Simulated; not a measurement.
Two structures of CH4AlBrCl2, singlet, reached by relaxing down either side of one saddle point (PBE0-D4/def2-TZVP). Energies are electronic, without zero-point energy. Basis: def2-TZVPP and def2-QZVPP; cores frozen in the correlated methods. Filled d shells of the heavier atoms are correlated. The def2 sets are not built for correlating such inner shells, so the correlated values are less sure here. Extrapolation: Hartree–Fock as exp(−7.88 √X), correlation as X^−2.97. First:

```xyz
9
angstrom
Al -0.6328 -0.0821 -0.4401
C 0.0536 -0.8027 1.2167
Cl -0.0070 -0.8937 -2.2968
Cl -2.4717 0.9417 -0.4836
H 1.4509 1.5843 -1.9579
Br 1.0559 2.1240 -0.6973
H -0.0843 -0.1022 2.0442
H 1.1157 -1.0468 1.1400
H -0.4803 -1.7226 1.4748
```

Second:

```xyz
9
angstrom
Al -0.7096 0.4802 -1.2275
C 0.5980 -0.4442 1.0787
Cl -0.4939 -1.3561 -2.1803
Cl -2.4628 0.9078 -0.1925
H 0.9029 0.3840 0.4225
Br 0.6360 2.1716 -1.8181
H 0.4851 -0.0310 2.0794
H 1.3878 -1.1920 1.0417
H -0.3436 -0.9203 0.7960
```

Q: Which bonds change from the first to the second?

A: CH₃AlCl₂ ([CH3][Al]([Cl])[Cl]) + HBr → AlBrCl₂ ([Cl][Al]([Cl])[Br]) + CH₄; bonds formed: C2–H5; dative contacts that become bonds: Al1–Br6; bonds broken: Al1–C2, H5–Br6.

Q: Give the saddle point's structure and its height above each. (To be estimated.)

A: The calculation gives: 51.0 kJ/mol above the first and 182.2 kJ/mol above the second (CCSD(T) at an estimated basis limit (MP2 extrapolated from triple and quadruple zeta, plus CCSD(T) − MP2 in triple zeta)).
| atom | x (Å) | y (Å) | z (Å) |
| --- | --- | --- | --- |
| Al1 | -0.7084 | 0.0329 | -0.7198 |
| C2 | 0.3898 | -0.4530 | 0.8884 |
| Cl3 | -0.5836 | -1.3224 | -2.3063 |
| Cl4 | -2.5280 | 0.9663 | -0.2870 |
| H5 | 0.9321 | 0.8394 | -0.0527 |
| Br6 | 1.0004 | 1.9068 | -1.1975 |
| H7 | 0.4104 | 0.2212 | 1.7473 |
| H8 | 1.3696 | -0.9143 | 0.7475 |
| H9 | -0.2823 | -1.2770 | 1.1800 |

T1 diagnostic: at most 0.008. The end structure is not quite a true minimum (one mode of 32i cm⁻¹).

Labels in which every atom is bracketed show which atoms are joined, not bond orders.

For scale, one of the runs: CCSD(T)/def2-TZVPP, 261 basis functions, launched by `dft run in.yaml --threads 8 --pin off --events-out ev --progress --plain --max-ram 19148MiB`. Time: 2.4 min of wall clock on 8 CPU threads of an Arm Neoverse V1; the host was shared. Peak host memory: 5.8 GiB.
